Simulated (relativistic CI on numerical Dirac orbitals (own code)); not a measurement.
# Calculated levels, Mt⁴⁷⁺

These numbers are calculated, not measured: Dirac-Coulomb-Breit CI, separate exchange-only KLI orbitals for each configuration, model QED, unscaled Slater integrals (own radial code, finite nucleus).

Configuration list (outside the closed core [Kr]): 4d¹⁰4f¹⁴5s², 4d¹⁰4f¹⁴5s5p, 4d¹⁰4f¹⁴5s5d, 4d¹⁰4f¹⁴5s5f, 4d¹⁰4f¹⁴5s5g, 4d¹⁰4f¹⁴5p5d, 4d¹⁰4f¹³5s²5p, 4d¹⁰4f¹⁴5s6s, 4d¹⁰4f¹³5s²5d, 4d¹⁰4f¹⁴5p5g, 4d¹⁰4f¹⁴5d5f, 4d¹⁰4f¹⁴5s6p, 4d¹⁰4f¹³5s²5f, 4d⁹4f¹⁴5s²5p, 4d¹⁰4f¹⁴5s6d, 4d¹⁰4f¹³5s²6s, 4d¹⁰4f¹⁴5p², 4d¹⁰4f¹³5p³, 4d¹⁰4f¹⁴5d², 4d¹⁰4f¹³5p5d², 4d¹⁰4f¹⁴5f², 4d¹⁰4f¹³5p5f², 4d¹⁰4f¹⁴5p5f, 4d¹⁰4f¹³5p²5f, 4d¹⁰4f¹⁴5g², 4d¹⁰4f¹³5p5g², 4d¹⁰4f¹⁴5d5g, 4d¹⁰4f¹³5p5d5g. Double excitations out of closed p, d and f shells are left out; levels of such configurations are missing from the list, as are those of other unlisted configurations, and high levels can miss mixing partners. These lack a partner that the ground configuration has and come out too high: 4d¹⁰4f¹³5s²5d, 4d⁹4f¹⁴5s²5p, 4d¹⁰4f¹³5s²6s, 4d¹⁰4f¹³5s²5f.

| No. | Configuration | Term | J | E (eV) | % | Landé g | jj configuration (%) |
| --- | --- | --- | --- | --- | --- | --- | --- |
| 1 | 4d¹⁰4f¹⁴5s² | ¹S | 0 | 0.000 | 100 |  | closed (100) |
| 2 | 4d¹⁰4f¹⁴5s5p | ³P° | 0 | 95.361 | 100 |  | 5s 5p1/2 (100) |
| 3 | 4d¹⁰4f¹⁴5s5p | ³P° | 1 | 102.879 | 71 | 1.345 | 5s 5p1/2 (100) |
| 4 | 4d¹⁰4f¹⁴5p² | ³P | 0 | 214.108 | 68 |  | 5p1/2^2 (100) |
| 5 | 4d¹⁰4f¹⁴5s5p | ³P° | 2 | 326.541 | 100 | 1.495 | 5s 5p3/2 (100) |
| 6 | 4d¹⁰4f¹⁴5s5p | ¹P° | 1 | 340.013 | 70 | 1.144 | 5s 5p3/2 (100) |
| 7 | 4d¹⁰4f¹⁴5p² | ³P | 1 | 437.941 | 100 | 1.496 | 5p1/2 5p3/2 (100) |
| 8 | 4d¹⁰4f¹⁴5p² | ¹D | 2 | 439.546 | 64 | 1.160 | 5p1/2 5p3/2 (97) |
| 9 | 4d¹⁰4f¹³5s²5p | ³D | 3 | 451.720 | 56 | 1.197 | 4f7/2^7 5p1/2 (100) |
| 10 | 4d¹⁰4f¹³5s²5p | ³G | 4 | 452.359 | 42 | 1.073 | 4f7/2^7 5p1/2 (100) |
| 11 | 4d¹⁰4f¹³5s²5p | ³G | 3 | 483.631 | 74 | 0.814 | 4f5/2^5 4f7/2^8 5p1/2 (100) |
| 12 | 4d¹⁰4f¹³5s²5p | ³F | 2 | 485.399 | 43 | 0.887 | 4f5/2^5 4f7/2^8 5p1/2 (98) |
| 13 | 4d¹⁰4f¹⁴5s5d | ³D | 1 | 491.945 | 100 | 0.495 | 5s 5d3/2 (100) |
| 14 | 4d¹⁰4f¹⁴5s5d | ³D | 2 | 495.720 | 70 | 1.113 | 5s 5d3/2 (95) |
| 15 | 4d¹⁰4f¹⁴5s5d | ³D | 3 | 531.900 | 100 | 1.329 | 5s 5d5/2 (100) |
| 16 | 4d¹⁰4f¹⁴5s5d | ¹D | 2 | 538.245 | 69 | 1.051 | 5s 5d5/2 (97) |
| 17 | 4d¹⁰4f¹⁴5p5d | ³F° | 2 | 593.885 | 75 | 0.757 | 5p1/2 5d3/2 (100) |
| 18 | 4d¹⁰4f¹⁴5p5d | ³D° | 1 | 607.882 | 51 | 0.825 | 5p1/2 5d3/2 (100) |
| 19 | 4d¹⁰4f¹⁴5p5d | ³P° | 2 | 641.481 | 48 | 1.283 | 5p1/2 5d5/2 (100) |
| 20 | 4d¹⁰4f¹⁴5p5d | ³F° | 3 | 642.005 | 49 | 1.107 | 5p1/2 5d5/2 (99) |
| 21 | 4d¹⁰4f¹⁴5p² | ³P | 2 | 669.803 | 65 | 1.321 | 5p3/2^2 (99) |
| 22 | 4d¹⁰4f¹⁴5p² | ¹S | 0 | 677.178 | 68 |  | 5p3/2^2 (100) |
| 23 | 4d¹⁰4f¹³5s²5p | ³G | 5 | 682.879 | 100 | 1.193 | 4f7/2^7 5p3/2 (100) |
| 24 | 4d¹⁰4f¹³5s²5p | ¹D | 2 | 683.682 | 54 | 1.050 | 4f7/2^7 5p3/2 (99) |
| 25 | 4d¹⁰4f¹³5s²5p | ¹F | 3 | 685.311 | 43 | 1.133 | 4f7/2^7 5p3/2 (100) |
| 26 | 4d¹⁰4f¹³5s²5p | ³F | 4 | 687.152 | 71 | 1.173 | 4f7/2^7 5p3/2 (100) |
| 27 | 4d¹⁰4f¹³5s²5p | ³D | 1 | 713.278 | 100 | 0.487 | 4f5/2^5 4f7/2^8 5p3/2 (100) |
| 28 | 4d¹⁰4f¹³5s²5p | ³G | 4 | 715.833 | 53 | 1.029 | 4f5/2^5 4f7/2^8 5p3/2 (100) |
| 29 | 4d¹⁰4f¹³5s²5p | ³F | 2 | 717.344 | 53 | 0.870 | 4f5/2^5 4f7/2^8 5p3/2 (99) |
| 30 | 4d¹⁰4f¹³5s²5p | ³F | 3 | 718.850 | 49 | 0.988 | 4f5/2^5 4f7/2^8 5p3/2 (100) |
| 31 | 4d¹⁰4f¹⁴5s5f | ³F° | 2 | 730.167 | 100 | 0.663 | 5s 5f5/2 (100) |
| 32 | 4d¹⁰4f¹⁴5s5f | ³F° | 3 | 730.658 | 70 | 1.054 | 5s 5f5/2 (97) |
| 33 | 4d¹⁰4f¹⁴5s5f | ³F° | 4 | 740.619 | 100 | 1.246 | 5s 5f7/2 (100) |
| 34 | 4d¹⁰4f¹⁴5s5f | ¹F° | 3 | 744.406 | 69 | 1.023 | 5s 5f7/2 (96) |
| 35 | 4d¹⁰4f¹⁴5p5d | ³D° | 2 | 829.481 | 51 | 1.040 | 5p3/2 5d3/2 (99) |
| 36 | 4d¹⁰4f¹⁴5p5d | ³P° | 0 | 831.788 | 100 |  | 5p3/2 5d3/2 (100) |
| 37 | 4d¹⁰4f¹⁴5p5f | ³G | 3 | 832.465 | 73 | 0.819 | 5p1/2 5f5/2 (99) |
| 38 | 4d¹⁰4f¹⁴5p5d | ³P° | 1 | 833.254 | 59 | 1.106 | 5p3/2 5d3/2 (99) |
| 39 | 4d¹⁰4f¹⁴5p5d | ³F° | 3 | 834.299 | 49 | 1.092 | 5p3/2 5d3/2 (96) |
| 40 | 4d¹⁰4f¹⁴5p5f | ³F | 2 | 838.191 | 46 | 0.880 | 5p1/2 5f5/2 (99) |
| 41 | 4d¹⁰4f¹⁴5p5f | ³G | 4 | 846.685 | 42 | 1.080 | 5p1/2 5f7/2 (99) |
| 42 | 4d¹⁰4f¹⁴5p5f | ³D | 3 | 846.747 | 53 | 1.197 | 5p1/2 5f7/2 (100) |
| 43 | 4d¹⁰4f¹³5s²5d | ³P° | 2 | 847.108 | 61 | 1.337 | 4f7/2^7 5d3/2 (98) |
| 44 | 4d¹⁰4f¹³5s²5d | ³H° | 5 | 850.546 | 50 | 1.029 | 4f7/2^7 5d3/2 (100) |
| 45 | 4d¹⁰4f¹³5s²5d | ³F° | 3 | 852.130 | 43 | 1.142 | 4f7/2^7 5d3/2 (99) |

Energies count from the lowest computed level; ° marks odd parity. Filled j subshells are mostly left out of the jj labels.

The mean weight of the leading LS term, summed over parents, in these 45 levels is 68 %, and that of the leading jj configuration (from the same eigenvectors) 99 %, so jj coupling describes them better and the LS labels are nominal.

At this charge energies of transitions that change n are usually good to better than 1 %, and those within a shell (Δn = 0) to a few per cent.

LS names give the leading component of a level, which can be under half, so a name can repeat, a term be missing and a line seem to break the LS rules.

The calculation behind this took 9.4 s on one thread of Intel Xeon Platinum 8488C (Sapphire Rapids). The host was shared with other jobs, which can slow a run.
